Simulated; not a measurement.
Consider the redistribution: `C[SiH](S)O[SiH3]` + `[OH][In]([F])[SH]` → `C[SiH](F)S` + `[OH][In]([SH])[O][SiH3]`.

Isolated molecules relaxed with PBE0-D4/def2-TZVP; ΔE leaves out vibrations. CCSD(T)/CBS adds triple-zeta CCSD(T) − MP2 to the extrapolated MP2 energy (def2 sets, frozen cores). Functionals use def2-TZVPP. Elements past krypton have def2 core potentials. For In outer-core shells are correlated without core-valence functions, which leaves a few kJ/mol of doubt a bond. Each species was taken in one conformer, which may not be the lowest.

`C[SiH](S)O[SiH3]`:

Cartesian coordinates in Å:
```
C 0.990 -1.838 0.146
Si 0.939 -0.029 -0.257
S 1.351 1.009 1.569
O -0.524 0.393 -0.857
Si -1.962 0.999 -0.350
H 0.727 -2.427 -0.736
H 1.989 -2.134 0.474
H 0.281 -2.080 0.941
H 1.940 0.354 -1.281
H 1.477 2.211 0.982
H -2.494 0.208 0.790
H -1.809 2.416 0.071
H -2.906 0.920 -1.491
```

`[OH][In]([F])[SH]`:

Z-matrix (Å, degrees):
```
In
F 1 1.952
S 1 2.344 2 118.1
O 1 1.963 2 112.4 3 180.0
H 3 1.346 1 91.4 2 -0.1
H 4 0.962 1 110.9 2 0.1
```

`C[SiH](F)S`:

Cartesian coordinates in Å:
```
C 1.053 0.233 -0.429
Si -0.738 -0.211 -0.282
F -0.857 -1.799 -0.454
S -1.587 0.413 1.563
H 1.185 1.315 -0.366
H 1.636 -0.232 0.369
H 1.452 -0.113 -1.386
H -1.592 0.411 -1.320
H -0.552 -0.017 2.305
```

`[OH][In]([SH])[O][SiH3]`:

```xyz
10

O     1.424    2.889   -0.133
In    1.143    0.945   -0.129
S     2.787   -0.717   -0.362
O    -0.763    0.450    0.102
Si   -1.570   -0.961    0.183
H     0.592    3.357   -0.021
H     1.864   -1.692   -0.263
H    -2.576   -1.055   -0.909
H    -2.267   -1.095    1.491
H    -0.636   -2.123    0.043
```

Task: Is it downhill or uphill in electronic energy at CCSD(T)/CBS, and by how much? (Best estimate.)

Result: Computed: Downhill: ΔE = -3.0 kcal/mol.

Task: What do these levels give: r2SCAN, CCSD/def2-TZVPP, HF/def2-QZVPP, SCS-MP2/def2-QZVPP, HF/CBS(def2), CCSD/CBS(def2)? (Best estimate.)

Result: the program gave: r2SCAN -1.5, CCSD/def2-TZVPP -2.9, HF/def2-QZVPP -1.4, SCS-MP2/def2-QZVPP -2.9, HF/CBS(def2) -1.3, CCSD/CBS(def2) -2.8 kcal/mol.

Largest T1 diagnostic among the species: 0.016.

In def2-TZVPP, CCSD(T) changes the Hartree–Fock value by −1.7 kcal/mol (the triples alone add −0.2 kcal/mol) and MP2 changes it by −1.9 kcal/mol. The D4 term adds +1.0 kcal/mol with B3LYP and +0.6 kcal/mol with PBE0; it sums over pairs of atoms, weighted by their polarisabilities, and B3LYP, whose exchange is more repulsive, gets the larger term.

B3LYP here is the variant with VWN-RPA as its local correlation; programs differ in this.

Wall times of runs on species here (6 to 13 atoms): PBE0-D4/def2-TZVPP single point (4 runs), 2.6 to 6.5 s each on 2 to 4 threads; CCSD(T)/def2-QZVPP single point, 9.5 s on one NVIDIA H100 GPU, with 2 threads; MP2/def2-QZVPP single point (3 runs), 16 to 42 s each on 2 to 4 threads; PBE0-D4/def2-TZVP relaxation (4 runs), 19 s to 6.5 min each on 2 to 4 threads; CCSD(T)/def2-TZVPP single point (4 runs), 5.5 s to 6.6 min each on 2 to 4 threads, plus one NVIDIA H100 GPU for one of the runs; PBE0-D4/def2-TZVP vibrational analysis (2 runs), 81 s to 2.3 min each on 2 to 4 threads. They ran on various AMD EPYC, Arm Neoverse and Intel Xeon processors (where recorded). Some hosts and some GPUs were shared, so the times are rough. The program was a development build.
